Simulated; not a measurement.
Reactions of BrCl3Hf, SMILES `[Cl][Hf]([Cl])([Cl])[Br]`.

Isolated molecules relaxed with PBE0-D4/def2-TZVP; ΔE leaves out vibrations. CCSD(T)/CBS adds triple-zeta CCSD(T) − MP2 to the extrapolated MP2 energy (def2 sets, frozen cores). DFT in def2-TZVPP. def2 core potentials past Kr. For Br, Ge, Hf, I, Se, Te outer-core shells are correlated without core-valence functions, which leaves a few kJ/mol of doubt a bond. Scalar relativity is left out up to krypton. One conformer a species, not always the lowest. Close contacts that the SMILES don't draw, and that count in the energies: H···Hf 2.67 Å in `CC[Se][Hf]([Cl])([Cl])[Cl]`.

```tsv
reaction	CCSD(T)/CBS(def2) (kcal/mol)
`[Cl][Hf]([Cl])([Cl])[Br]` + `CO[Si]N` → `[NH2][Hf]([Cl])([Cl])[Cl]` + `CO[Si]Br`	?
`[Cl][Hf]([Cl])([Cl])[Br]` + `CC[SeH]` → `CC[Se][Hf]([Cl])([Cl])[Cl]` + HBr	13.0
`[Cl][Hf]([Cl])([Cl])[Br]` + `CCNC` → `CC[N](C)[Hf]([Cl])([Cl])[Cl]` + HBr	17.2
`[Cl][Hf]([Cl])([Cl])[Br]` + `C=CC[TeH]` → `C=CC[Te][Hf]([Cl])([Cl])[Cl]` + HBr	7.7
`[Cl][Hf]([Cl])([Cl])[Br]` + `[SH][Al]([SH])[Cl]` → `[Cl][Hf]([Cl])([Cl])[Cl]` + `[SH][Al]([SH])[Br]`	0.4
`[Cl][Hf]([Cl])([Cl])[Br]` + HI → `[Cl][Hf]([Cl])([Cl])[I]` + HBr	2.5
`[Cl][Hf]([Cl])([Cl])[Br]` + `C[Se]BCl` → `C[Se][Hf]([Cl])([Cl])[Cl]` + `ClBBr`	?
`[Cl][Hf]([Cl])([Cl])[Br]` + `C[O][AlH][SH]` → `C[O][Hf]([Cl])([Cl])[Cl]` + `[SH][AlH][Br]`	?
`[Cl][Hf]([Cl])([Cl])[Br]` + `C#[C][GeH2][CH3]` → `C#[C][Hf]([Cl])([Cl])[Cl]` + `[CH3][GeH2][Br]`	15.2
`[Cl][Hf]([Cl])([Cl])[Br]` + `C=C[SiH](F)O[SiH3]` → `[SiH3][O][Hf]([Cl])([Cl])[Cl]` + `C=C[SiH](F)Br`	5.3
```

(1) Fill in the missing values. (An estimate is asked.)

Largest T1 diagnostic: 0.014, for `C=CC[Te][Hf]([Cl])([Cl])[Cl]`.

## Answers

(1) Computed: `[Cl][Hf]([Cl])([Cl])[Br]` + `CO[Si]N` → `[NH2][Hf]([Cl])([Cl])[Cl]` + `CO[Si]Br`: +11.3 kcal/mol; `[Cl][Hf]([Cl])([Cl])[Br]` + `C[Se]BCl` → `C[Se][Hf]([Cl])([Cl])[Cl]` + `ClBBr`: +15.0 kcal/mol; `[Cl][Hf]([Cl])([Cl])[Br]` + `C[O][AlH][SH]` → `C[O][Hf]([Cl])([Cl])[Cl]` + `[SH][AlH][Br]`: -6.9 kcal/mol.

Wall-clock times of runs on species here (2 to 16 atoms): PBE0-D4/def2-TZVPP single point (28 runs), 0.35 to 67 s each on 2 to 4 threads, plus one NVIDIA H100 GPU for 5 of the runs; PBE0-D4/def2-TZVP vibrational analysis (26 runs), 3.5 s to 4.4 min each on 2 to 4 threads, plus one NVIDIA H100 GPU for 6 of the runs. They ran on various AMD EPYC and Arm Neoverse processors (where recorded). Some hosts and some GPUs were shared, and the program was a development build.
